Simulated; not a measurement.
Results of a calculation; reference values are marked as such.
The neptunium ion Np36+, 57 electrons, occupied as [Kr] 4d10 4f11.

Code: a radial shooting solver on a logarithmic mesh with Libxc functionals. Model: Dirac Kohn-Sham, exchange-only PBE, spin-unpolarised, spherical densities, finite nucleus; open shells fill j = l - 1/2 first; Fermi nuclear charge, rms radius 5.7436 fm.

Energy parts (eV):
| part | energy |
|---|---|
| total | -766888.40 |
| kinetic | 946587.88 |
| electron-nucleus | -1912530.26 |
| Hartree | 210897.41 |
| exchange | -11843.43 |

Orbitals (lengths in bohr, moments of r in powers of bohr):
[
 {"orbital": "1s1/2", "occ.": "2", "eigenvalue (eV)": "-119992.4", "<r>": "0.01344"},
 {"orbital": "2s1/2", "occ.": "2", "eigenvalue (eV)": "-23507.47", "<r>": "0.05560"},
 {"orbital": "2p1/2", "occ.": "2", "eigenvalue (eV)": "-22747.46", "<r>": "0.04492"},
 {"orbital": "2p3/2", "occ.": "4", "eigenvalue (eV)": "-18704.87", "<r>": "0.05528"},
 {"orbital": "3s1/2", "occ.": "2", "eigenvalue (eV)": "-6852.209", "<r>": "0.1445"},
 {"orbital": "3p1/2", "occ.": "2", "eigenvalue (eV)": "-6502.101", "<r>": "0.1356"},
 {"orbital": "3p3/2", "occ.": "4", "eigenvalue (eV)": "-5562.969", "<r>": "0.1540"},
 {"orbital": "3d3/2", "occ.": "4", "eigenvalue (eV)": "-5003.766", "<r>": "0.1326"},
 {"orbital": "3d5/2", "occ.": "6", "eigenvalue (eV)": "-4813.754", "<r>": "0.1381"},
 {"orbital": "4s1/2", "occ.": "2", "eigenvalue (eV)": "-2593.033", "<r>": "0.3084"},
 {"orbital": "4p1/2", "occ.": "2", "eigenvalue (eV)": "-2433.341", "<r>": "0.3054"},
 {"orbital": "4p3/2", "occ.": "4", "eigenvalue (eV)": "-2172.965", "<r>": "0.3386"},
 {"orbital": "4d3/2", "occ.": "4", "eigenvalue (eV)": "-1917.622", "<r>": "0.3312"},
 {"orbital": "4d5/2", "occ.": "6", "eigenvalue (eV)": "-1868.098", "<r>": "0.3406"},
 {"orbital": "4f5/2", "occ.": "6", "eigenvalue (eV)": "-1537.554", "<r>": "0.3191"},
 {"orbital": "4f7/2", "occ.": "5", "eigenvalue (eV)": "-1523.640", "<r>": "0.3233"},
 {"orbital": "5s1/2", "occ.": "0", "eigenvalue (eV)": "-1315.183", "<r>": "0.5759"},
 {"orbital": "5p1/2", "occ.": "0", "eigenvalue (eV)": "-1244.140", "<r>": "0.5840"},
 {"orbital": "5p3/2", "occ.": "0", "eigenvalue (eV)": "-1153.521", "<r>": "0.6298"}
]

The highest occupied level is 4f7/2 at -1523.6 eV. Summed over all electrons, <r^2> = 3.996 bohr^2, which gives a Langevin (diamagnetic) susceptibility term of -3.16 x 10^-6 cm^3/mol.

Time and hardware: the calculation behind this needed 0.11 s of wall time on one thread (processor not recorded).
